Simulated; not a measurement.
```yaml
crystal:
  periodic: [false, false, false]
  atoms:
    - {symbol: C, position_ang: [-0.740586, -0.209770, 0.758060]}
    - {symbol: Ti, position_ang: [0.652233, 0.165428, -0.658662]}
    - {symbol: Cl, position_ang: [2.204700, -1.324462, -0.329934]}
    - {symbol: Cl, position_ang: [-0.394031, -0.071203, -2.552682]}
    - {symbol: Cl, position_ang: [1.308532, 2.205222, -0.275924]}
    - {symbol: H, position_ang: [-1.112266, -1.228754, 0.617828]}
    - {symbol: H, position_ang: [-0.272269, -0.105995, 1.740941]}
    - {symbol: H, position_ang: [-1.554014, 0.512435, 0.644472]}
basis:
  gaussian: {orbitals: def2-SVPD}
hamiltonian: {xc: {name: B3LYP-D3}}
output: {forces: true}
```

```sh
$ dft run in.yaml --threads 4 --pin off --events-out ev --progress --plain --max-ram 10444MiB
```

It prints (some lines left out):

```
Error: YAML parse error: error: line 14 column 19: hamiltonian.xc: no functional is named "B3LYP-D3"; the names, which are not case-sensitive, are SVWN5, SPW92, PBE, PBE0, PBEsol, revPBE, revPBE0, RPBE, rPW86-PBE, HSE06, wPBEh, LC-wPBE, HISS, HF, BLYP, B3LYP, B3LYP5, BHLYP, CAM-B3LYP, r2SCAN, r2SCANh, r2SCAN0, r2SCAN50, B97, wB97, wB97X, wB97X-V, B97M-V, wB97M-V, B2PLYP, B2GP-PLYP, PBE0-DH, PBE-QIDH
12 | basis:
13 |   gaussian: {orbitals: def2-SVPD}
14 | hamiltonian: {xc: {name: B3LYP-D3}}
15 | output: {forces: true}
```

**Question.** Something in this input is off. What?

**Answer.** The method's name isn't one that the program takes here. The program refused the input.

HSE06 is defined as in plane-wave codes.
